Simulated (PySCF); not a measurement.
# Solvent effects on NMR parameters

Molfile (atoms numbered from 1):
```
C4H10BF2GaO
     RDKit          3D

 19 19  0  0  0  0  0  0  0  0999 V2000
   -1.2683    0.8387    2.3385 F   0  0  0  0  0  0  0  0  0  0  0  0
   -0.8652    1.1985    1.0984 B   0  0  0  0  0  0  0  0  0  0  0  0
   -0.9714    2.5191    0.8099 F   0  0  0  0  0  0  0  0  0  0  0  0
   -1.1959    0.1828   -0.0993 C   0  0  2  0  0  0  0  0  0  0  0  0
   -0.8882   -1.2903    0.2359 C   0  0  0  0  0  0  0  0  0  0  0  0
    0.4566   -1.5563   -0.4542 C   0  0  0  0  0  0  0  0  0  0  0  0
    0.9039   -0.2754   -0.9504 O   0  0  0  0  0  0  0  0  0  0  0  0
    1.9952    0.8235    0.4079 Ga  0  0  0  0  0  4  0  0  0  0  0  0
   -0.3030    0.4411   -1.2991 C   0  0  0  0  0  0  0  0  0  0  0  0
   -2.2579    0.3315   -0.3551 H   0  0  0  0  0  0  0  0  0  0  0  0
   -0.8300   -1.4443    1.3226 H   0  0  0  0  0  0  0  0  0  0  0  0
   -1.6566   -1.9747   -0.1517 H   0  0  0  0  0  0  0  0  0  0  0  0
    1.2458   -1.9433    0.2031 H   0  0  0  0  0  0  0  0  0  0  0  0
    0.3599   -2.2257   -1.3228 H   0  0  0  0  0  0  0  0  0  0  0  0
    0.6495    1.0531    1.3214 H   0  0  0  0  0  0  0  0  0  0  0  0
    2.3926    2.0876   -0.4157 H   0  0  0  0  0  0  0  0  0  0  0  0
    2.9198   -0.2689    1.0400 H   0  0  0  0  0  0  0  0  0  0  0  0
   -0.6822    0.0168   -2.2443 H   0  0  0  0  0  0  0  0  0  0  0  0
   -0.0327    1.4939   -1.4592 H   0  0  0  0  0  0  0  0  0  0  0  0
  1  2  1  0
  2  3  1  0
  2  4  1  0
  4  5  1  0
  5  6  1  0
  6  7  1  0
  7  8  1  0
  7  9  1  0
  9  4  1  0
  4 10  1  6
  5 11  1  0
  5 12  1  0
  6 13  1  0
  6 14  1  0
  8 15  1  0
  8 16  1  0
  8 17  1  0
  9 18  1  0
  9 19  1  0
M  CHG  2   7   1   8  -1
M  END
```

GIAO PBE0/pcSseg-1 in PySCF on one PBE0-D3(BJ)/def2-SVP conformer, non-relativistic, equivalent nuclei averaged. Solvents enter as an IEF-PCM continuum (chloroform with ε = 4.7) around the gas-phase geometry. Shifts are referred to CFCl3, BF3·OEt2, TMS, GaH4- computed in the same medium.

Gas phase, δ in ppm: F1/F3 -119.7, B2 14.1, C9 77.2, C6 74.8, C4 27.5, C5 25.3, Ga8 235.0, H15/H16/H17 4.43, H19 4.39, H13 4.18, H14 3.58, H18 3.47, H11 2.30, H12 1.89. Dipole moment 4.61 D.

(1) How does each δ change in the continuum?

(2) Which nuclei move most (in ppm), and what does the model miss?

Results:

(1) 
| atoms | environment | Δδ, chloroform |
| --- | --- | --- |
| F1/F3 | fluorine bonded to B | -4.1 |
| B2 | boron bonded to C, 2 F | +0.7 |
| C9 | sp3 CH2 bonded to O | +0.5 |
| C6 | sp3 CH2 bonded to O | +0.7 |
| C4 | sp3 CH bonded to B | +0.3 |
| C5 | sp3 CH2 in a ring | +0.6 |
| Ga8 | Ga bonded to O, 3 H | -24.8 |
| H15/H16/H17 | hydrogen on a Ga bonded to O | -0.17 |
| H19 | hydrogen on an sp3 CH2 bonded to O | -0.02 |
| H13 | hydrogen on an sp3 CH2 bonded to O | +0.08 |
| H14 | hydrogen on an sp3 CH2 bonded to O | +0.20 |
| H18 | hydrogen on an sp3 CH2 bonded to O | +0.22 |
| H11 | hydrogen on an sp3 CH2 in a ring | -0.13 |
| H12 | hydrogen on an sp3 CH2 in a ring | +0.17 |

Changes are relative to the gas phase. The dipole moment becomes 5.38 D in chloroform.

(2) Ga8 (Ga bonded to O, 3 H, -24.8 ppm) in chloroform. A continuum only polarises the solute; specific hydrogen bonds, the anisotropy of aromatic solvents and changes of geometry or conformer are outside it.

Two timed runs behind this (PBE0/pcSseg-1 NMR shielding; inputs of 19 atoms) needed 53 s of wall time each, on one thread of Arm Neoverse V2. The hosts were shared with other jobs, which can slow a run.
